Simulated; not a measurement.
Values are calculated unless marked as measured or tabulated.
Ga, 31 electrons, occupied as [Ar] 3d10 4s2 5p1 (not the ground configuration).

Code: a radial shooting solver on a logarithmic mesh with Libxc functionals. Model: Dirac Kohn-Sham, PBE, spin-unpolarised, spherical densities, point nucleus; open shells fill j = l - 1/2 first.

Energy parts (hartree):
part                       energy
total                 -1943.88491
kinetic                1982.51713
electron-nucleus      -4685.04897
Hartree                 834.06253
exchange-correlation    -75.41560

Orbitals (lengths in bohr, moments of r in powers of bohr; <r^-3> diverges for s and p1/2):
orbital  occ.  eigenvalue (hartree)  <r^-3>
1s1/2       2             -376.0212       -
2s1/2       2             -46.55314       -
2p1/2       2             -41.23018       -
2p3/2       4             -40.21387   860.6
3s1/2       2              -5.62374       -
3p1/2       2              -3.90374       -
3p3/2       4              -3.77054   113.6
3d3/2       4              -0.89553   11.93
3d5/2       6              -0.87855   11.59
4s1/2       2              -0.48104       -
4p1/2       0              -0.22158       -
4p3/2       0              -0.21561   5.134
5s1/2       0              -0.07351       -
5p1/2       1              -0.04162       -
5p3/2       0              -0.04108  0.4708

The highest occupied level is 5p1/2 at -1.133 eV. The configuration is held as typed, so some empty levels lie below it. The density falls to 0.001 e/bohr^3 at r = 3.75 bohr.

The run behind this needed 0.15 s (wall time) on one thread (processor not recorded).
